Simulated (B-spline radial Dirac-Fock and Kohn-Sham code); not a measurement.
**Mt³⁶⁺: scattering cross sections and density moments**

System: meitnerium as Mt³⁶⁺ in the configuration [Xe] 4f14 5d5 (predicted ground configuration).

Method: relativistic Hartree-Fock (Dirac-Fock) wave functions, averaged over the configuration. Computed with a B-spline atomic structure program.

- Sum of ⟨r⟩: 17.54 bohr
- Sum of ⟨r²⟩: 6.741 bohr²
- Sum of ⟨1/r⟩: 1057.7 per bohr
- Langevin diamagnetic susceptibility: -5.34 × 10⁻⁶ cm³/mol
- Lamb shielding (α²/3)Σ⟨1/r⟩: 18770 ppm

Coherent scattering is the Thomson cross section weighted by f₀², without anomalous dispersion; incoherent scattering is Klein-Nishina weighted by S. The Lamb formula is the non-relativistic shielding expression. Electron correlation is left out. A dash stands where the photon energy is too low for the impulse approximation behind that column.

```csv
hν (keV),coherent (b),incoherent (b),incoherent per electron (b)
1,3529,–,–
8.0478,2763,4.068,0.0557
17.4793,1599,10.58,0.145
30,868.0,16.42,0.225
50,434.7,21.82,0.299
100,149.3,26.11,0.358
200,46.73,25.47,0.349
500,9.052,20.00,0.274
```

Incoherent scattering overtakes coherent scattering between 200 and 500 keV.
